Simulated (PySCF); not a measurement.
From one molecule to another.

First species: C6H7F3O2.
Geometry (GFN2-xTB, Å), atoms numbered from 1 in this order:
```
atom  x, y, z in Å
C1    -1.6215    1.4906   -0.2353
C2    -0.9808    0.5015    0.7414
O3    -1.7557   -0.6753    0.8979
C4    -1.0933   -1.7889    0.3168
C5     0.2795   -1.3073   -0.0361
C6     0.3398   -0.0131    0.2268
O7     1.3685    0.9085    0.0798
C8     2.5025    0.4739   -0.4421
F9     3.3618    1.4814   -0.5162
F10    3.0952   -0.4963    0.2720
F11    2.3719   -0.0230   -1.6832
H12   -1.7384    1.0266   -1.2115
H13   -0.9915    2.3705   -0.3264
H14   -2.6003    1.7813    0.1344
H15   -0.8694    0.9790    1.7245
H16   -1.6381   -2.1366   -0.5731
H17   -1.0718   -2.6051    1.0483
H18    1.0329   -1.9613   -0.4296
```

Second species: C₁₀H₆NP.
SMILES with atom numbers: `[N:1]#[C:2][c:3]1[cH:4][p:5][c:6]2[cH:7][cH:8][cH:9][cH:10][c:11]2[cH:12]1` (hydrogens: H13 on C4; H14 on C7; H15 on C8; H16 on C9; H17 on C10; H18 on C12)

Cartesian coordinates in Å at the GFN2-xTB level; atoms count from 1:
```
atom  x, y, z in Å
N1     4.5282    1.2933   -0.6399
C2     3.5147    0.8253   -0.3788
C3     2.2687    0.2366   -0.0491
C4     2.2943   -0.9348    0.7273
P5     0.9191   -1.8133    1.2414
C6    -0.3832   -0.8355    0.5324
C7    -1.7016   -1.2757    0.7600
C8    -2.7763   -0.5921    0.2582
C9    -2.5732    0.5699   -0.4982
C10   -1.3053    1.0219   -0.7369
C11   -0.1750    0.3396   -0.2335
C12    1.1150    0.8383   -0.5022
H13    3.2646   -1.3137    1.0253
H14   -1.8473   -2.1734    1.3452
H15   -3.7809   -0.9428    0.4422
H16   -3.4245    1.1056   -0.8911
H17   -1.1443    1.9176   -1.3198
H18    1.1982    1.7396   -1.0943
```

Levels: PBE0/pcSseg-1 for dipole moment, HOMO energy, LUMO energy and HOMO–LUMO gap; GFN2-xTB for rotational constant A and rotational constant C. Geometries: GFN2-xTB. All species are isolated and taken at one optimised geometry, non-relativistic unless stated. Electronic properties by PySCF.

The conformers computed, where there is a choice (atom-mapped SMILES and torsion angles):
- `[CH3:1][C@H:2]1[O:3][CH2:4][CH:5]=[C:6]1[O:7][C:8]([F:9])([F:10])[F:11]`: C5–C6–O7–C8 2°, C6–O7–C8–F9 180°

Values for the first species:

- Dipole moment: 1.04 D
- HOMO energy: -7.15 eV
- LUMO energy: 0.07 eV
- HOMO–LUMO gap: 7.22 eV
- Rotational constant A: 2.223 GHz
- Rotational constant C: 0.616 GHz

Task: Estimate the same properties for the second species, and the change in each.

Result: 
```tsv
property	first	second	second less first
dipole moment	1.04 D	5.01 D	+3.97 D
HOMO energy	-7.15 eV	-6.95 eV	+0.20 eV
LUMO energy	0.07 eV	-2.60 eV	-2.67 eV
HOMO–LUMO gap	7.22 eV	4.35 eV	-2.87 eV
rotational constant A	2.223 GHz	1.778 GHz	-0.445 GHz
rotational constant C	0.616 GHz	0.449 GHz	-0.167 GHz
```

On the first: The dipole equals about 3.5 × 10⁻³⁰ C·m (1 D = 3.33564 × 10⁻³⁰ C·m). A dipole of 1.04 D is allowed in C1, and pure rotational transitions are dipole-allowed.

On the second: The dipole matches unit charges of opposite sign 1.04 Å apart (1 e·Å = 4.8032 D). A dipole of 5.01 D is allowed in Cs, and pure rotational transitions are dipole-allowed.

Run times: of two timed runs behind this (PBE0/pcSseg-1 NMR shielding; inputs of 18 atoms), the shorter needed 69 s of wall time and the longer 2.5 min, on one thread (processor not recorded).
